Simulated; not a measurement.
Values are calculated unless marked as measured or tabulated.
All-electron atom: Th in [Rn] 6d2 7s2 (the NIST ground configuration). Code: a radial shooting solver on a logarithmic mesh with Libxc functionals. Model: Dirac Kohn-Sham, BLYP, spin-unpolarised, spherical densities, finite nucleus; open shells fill j = l - 1/2 first; Fermi nuclear charge, rms radius 5.7848 fm.

Normalised radial functions P(r) = r R(r) (large component), r in bohr:

| r | 6p1/2 | 6d5/2 |
|---|---|---|
| 0.002772 | 0.0253 | 0.0001 |
| 0.003817 | 0.0355 | 0.0002 |
| 0.005257 | 0.0501 | 0.0004 |
| 0.007239 | 0.0702 | 0.0009 |
| 0.00997 | 0.0966 | 0.0022 |
| 0.01373 | 0.1277 | 0.0050 |
| 0.01891 | 0.1568 | 0.0109 |
| 0.02604 | 0.1684 | 0.0226 |
| 0.03586 | 0.1377 | 0.0434 |
| 0.04938 | 0.0414 | 0.0745 |
| 0.068 | -0.1091 | 0.1087 |
| 0.0929 | -0.2254 | 0.1222 |
| 0.1279 | -0.1737 | 0.0795 |
| 0.1762 | 0.0914 | -0.0345 |
| 0.2426 | 0.3232 | -0.1540 |
| 0.3341 | 0.1600 | -0.1463 |
| 0.4601 | -0.3122 | 0.0393 |
| 0.6337 | -0.4691 | 0.2457 |
| 0.8727 | 0.0372 | 0.2305 |
| 1.202 | 0.7123 | -0.0559 |
| 1.655 | 0.8971 | -0.4081 |
| 2.279 | 0.5866 | -0.5932 |
| 3.139 | 0.2231 | -0.5558 |
| 4.322 | 0.0476 | -0.3899 |
| 5.952 | 0.0050 | -0.2079 |
| 8.197 | 0.0002 | -0.0801 |
| 11.29 | 0.0000 | -0.0205 |

6p1/2: eigenvalue -28.709 eV, 4 radial nodes at r = 0.0543, 0.160, 0.375, 0.858 bohr, <r> = 1.72 bohr, 90 % of the charge inside 2.47 bohr. 6d5/2 (empty): eigenvalue -2.561 eV, 3 radial nodes at r = 0.162, 0.436, 1.14 bohr, <r> = 3.28 bohr, 90 % of the charge inside 5.15 bohr.

The calculation behind this needed 0.2 s of wall time on one thread (processor not recorded).
